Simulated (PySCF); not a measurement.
Someone meant to run DF-HF/def2-SV(P) (PySCF) on I₄Ta, charge +1, singlet, at a GFN2-xTB geometry (such geometries of metal compounds can be far from the true shape) (the multiplicity is a formal guess) (core potentials on I, Ta).

PySCF was given this input:
```python
from pyscf import gto, scf

mol = gto.Mole()
mol.atom = '''
Ta
I  1 2.664494
I  5 2.664494 2 109.471221
I  1 2.664494 3 109.471221 2 -120.000000
I  1 2.664494 3 109.471221 4 -120.000000
'''
mol.basis = 'def2-sv(p)'
mol.ecp = {'I': 'def2-sv(p)', 'Ta': 'def2-sv(p)'}
mol.charge = 1
mol.verbose = 4
mol.build()

mf = scf.RHF(mol)
mf = mf.density_fit(auxbasis='def2-universal-jkfit')
mf.kernel()
```

The log (banner, timings and long lists left out):

```
Traceback (most recent call last):
  File "input.py", line 15, in <module>
  File "site-packages/pyscf/gto/mole.py", line 2558, in build
  File "site-packages/pyscf/gto/mole.py", line 392, in format_atom
  File "site-packages/pyscf/gto/mole.py", line 4050, in from_zmatrix
IndexError: list index out of range
```

Task: Why isn't this the intended calculation, and what should change?

Result: Row 3 of the Z-matrix refers to an atom that comes later. The program stops before any SCF cycle: `IndexError: list index out of range`. Mend: refer to earlier atoms only.
```diff
 I  1 2.664494
-I  5 2.664494 2 109.471221
+I  1 2.664494 2 109.471221
 I  1 2.664494 3 109.471221 2 -120.000000
```
The mended run converges to -1242.89290 Eh.
